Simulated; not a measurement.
A set of 12 reactions (ligand exchange), with CCSD(T)/CBS values in kJ/mol:

| reaction | ΔE |
| --- | --- |
| `B[SiH](F)I` + `CS[SiH2]O` → `BO[SiH2]SC` + `F[SiH2]I` | -143.6 |
| `O[SiH2]/C=C\[SiH2]O` + `OC=S` → `O[SiH2]OC=S` + `C=C[SiH2]O` | -95.4 |
| `Cl[SiH2][SiH]1CC1` + `CN[SiH2]O` → `CN([SiH2]O)[SiH2]Cl` + `C1C[SiH2]1` | -58.2 |
| `CBS` + PH₃ → `CBP` + H₂S | 69.0 |
| `O[SiH](F)S[SiH2]Cl` + `C=C[SiH](N)Cl` → `C=C[SiH](Cl)N[SiH2]Cl` + `O[SiH](F)S` | -0.1 |
| `F[SiH]([AlH2])[GeH3]` + CH₃OH → `C[O][GeH3]` + `F[SiH2][AlH2]` | -2.3 |
| `N[CH]([SiH3])[ZnH]` + `N[SiH2]S` → `[SiH3]N[SiH2]S` + `N[CH2][ZnH]` | -64.1 |
| `O[SiH](F)S[SiH2]Cl` + H₂Se → `O[SiH](F)[SeH]` + `S[SiH2]Cl` | 4.4 |
| `B[C@H]1C[Si@H]1Cl` + `OCF` → `BOCF` + `Cl[SiH]1CC1` | -82.1 |
| `C=NC[SiH2]C` + `PS` → `C[SiH2]SP` + `C=NC` | -70.9 |
| `[SiH3][GaH][Cl]` + `NC(O)(O)F` → `OC(O)(F)N[SiH3]` + `[Cl][GaH2]` | -18.6 |
| `C=C(F)BC` + `BNC` → `BN(C)BC` + `C=CF` | -69.5 |

Gas-phase electronic energies from the program, PBE0-D4/def2-TZVP geometries. CBS: MP2 limit from def2 TZ/QZ plus the TZ coupled-cluster correction, frozen cores. This one scheme is used for every species. DFT in def2-TZVPP. def2 core potentials past Kr. For Ga, Ge, I, Se outer-core shells are correlated without core-valence functions, which leaves a few kJ/mol of doubt a bond. Scalar relativity is left out up to krypton. One conformer a species, not always the lowest. Close contacts that the SMILES don't draw, and that count in the energies: I···B 2.62 Å in `B[SiH](F)I`.

**Question.** Give the mean, mean absolute and largest difference (level minus CCSD(T)/CBS, kJ/mol) for: PBE-D4, r2SCAN-D4, PBE0-D4, ωB97X-V, ωB97M-V, PBE0, HF/def2-TZVPP, MP2/def2-TZVPP, CCSD/def2-TZVPP, HF/def2-QZVPP, MP2/def2-QZVPP, SCS-MP2/def2-QZVPP, HF/CBS(def2), CCSD/CBS(def2). (An estimate is asked.)

**Answer.** The calculation gave: 
```csv
level,mean,mean absolute,largest
PBE-D4,11.9,12.0,28.1
r2SCAN-D4,4.6,4.6,11.2
PBE0-D4,7.6,7.7,16.1
ωB97X-V,-0.4,2.5,-5.1
ωB97M-V,-0.1,2.5,-4.7
PBE0,7.1,7.8,17.0
HF/def2-TZVPP,-14.4,14.9,-49.2
MP2/def2-TZVPP,-2.5,3.8,-9.4
CCSD/def2-TZVPP,-3.1,4.1,-9.3
HF/def2-QZVPP,-15.4,15.8,-51.1
MP2/def2-QZVPP,-2.3,3.6,-8.5
SCS-MP2/def2-QZVPP,-5.2,5.7,-13.6
HF/CBS(def2),-15.6,15.9,-51.3
CCSD/CBS(def2),-2.1,2.3,-7.2
```

The largest T1 diagnostic in the set is 0.018, for `OC=S` (customary mark 0.02).

CCSD(T)/CBS is a level of theory with its own doubt, and the functionals carry their triple-zeta basis error, so these figures describe this set and don't rank the functionals.

Wall-clock times of runs on species here (3 to 14 atoms): PBE-D4/def2-TZVPP single point (47 runs), 0.2 to 17 s each on 2 to 4 threads, plus one NVIDIA H100 GPU for 4 of the runs; B97M-V/def2-TZVPP single point (37 runs), 0.55 to 19 s each on 2 to 4 threads; CCSD(T)/def2-QZVPP single point (8 runs), 7.5 to 87 s each on 2 to 4 threads, plus one NVIDIA H100 GPU for one of the runs; PBE0-D4/def2-TZVP vibrational analysis (37 runs), 2.9 s to 4 min each on 2 to 4 threads. They ran on various AMD EPYC, Arm Neoverse and Intel Xeon processors (where recorded). Some hosts and some GPUs were shared with other jobs. The program was a development build.
